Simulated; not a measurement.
The same molecule with X = B, Al, Ga, In. PBE0-D4/def2-TZVP geometries, multiplicity 1.

Elements past krypton have def2 core potentials. Scalar relativity is left out up to krypton.

```tsv
X	molecule	mean X–C bond length / Å	mean X–F bond length / Å	mean X–I bond length / Å	HOMO–LUMO gap (PBE0/def2-TZVPP) / eV	LUMO energy (B3LYP/def2-TZVPP) / eV	HOMO energy (PBE/def2-TZVPP) / eV
B	`CB(F)I`	1.551	1.315	2.149	6.74	-1.11	-6.49
Al	`[CH3][Al]([F])[I]`	1.930	1.646	2.463	6.94	-1.12	-6.71
In	`[CH3][In]([F])[I]`	2.128	1.952	2.642	5.93	-2.09	-6.56
```

Give the row for X = Ga, `[CH3][Ga]([F])[I]`. (Best estimate.)

The program gave:
```tsv
X	molecule	mean X–C bond length / Å	mean X–F bond length / Å	mean X–I bond length / Å	HOMO–LUMO gap (PBE0/def2-TZVPP) / eV	LUMO energy (B3LYP/def2-TZVPP) / eV	HOMO energy (PBE/def2-TZVPP) / eV
Ga	`[CH3][Ga]([F])[I]`	1.945	1.754	2.475	6.62	-1.45	-6.65
```

From B to In the mean X–C bond length rises at each step, by 0.577 Å in all; the mean X–F bond length rises at each step, by 0.637 Å in all; the mean X–I bond length rises at each step, by 0.493 Å in all; the HOMO–LUMO gap (PBE0/def2-TZVPP) isn't monotonic: highest at Al, lowest at In; the LUMO energy (B3LYP/def2-TZVPP) falls at each step, by 0.98 eV in all; the HOMO energy (PBE/def2-TZVPP) isn't monotonic: highest at B, lowest at Al. Bonds lengthen as the atom grows down the group.

B3LYP here is the variant with VWN-RPA as its local correlation; programs differ in this.

Spin–orbit coupling is left out; it splits and shifts lone-pair levels of the heavy atoms by tenths of an eV.

Positive LUMOs are unbound, so they and the gaps depend on the basis.

Wall times of runs on species here (7 atoms): PBE0-D4/def2-TZVPP single point (4 runs), 2 to 2.8 s each; PBE0-D4/def2-TZVP relaxation (4 runs), 15 s to 2.2 min each; PBE0-D4/def2-TZVP vibrational analysis (4 runs), 69 s to 2.4 min each. They ran on 2 to 4 threads of AMD EPYC 7B13 (where recorded). Some hosts were shared, so the times are rough. The program was a development build.
